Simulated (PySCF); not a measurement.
The PySCF input:
```python
from pyscf import gto, scf

mol = gto.M(
    atom='''
C     0.60098404    1.72988493    0.00660394
C     0.60182532    0.40139553    0.00497869
C    -0.60182532   -0.40139553   -0.00497869
C    -0.60098404   -1.72988493   -0.00660394
H     1.51231978    2.30275383    0.01410017
H    -0.31829171    2.29293121    0.00044354
H     1.53714210   -0.14365640    0.01128075
H    -1.53714210    0.14365640   -0.01128075
H     0.31829171   -2.29293121   -0.00044354
H    -1.51231978   -2.30275383   -0.01410017
''',
    basis='sto-3g',
    verbose=4,
)

mf = scf.RHF(mol)
mf.kernel()
mf.analyze()
```

### Question
Estimate the nuclear repulsion energy that PySCF with HF/STO-3G returns for this input.

### Answer
104.5032 Eh

### Question
Give the total energy at the level HF/STO-3G.

### Answer
-153.0183 Eh

### Question
Predict the HOMO-LUMO gap from HF/STO-3G.

### Answer
13.92 eV

### Question
What is the computed number of basis functions (HF/STO-3G)?

### Answer
26
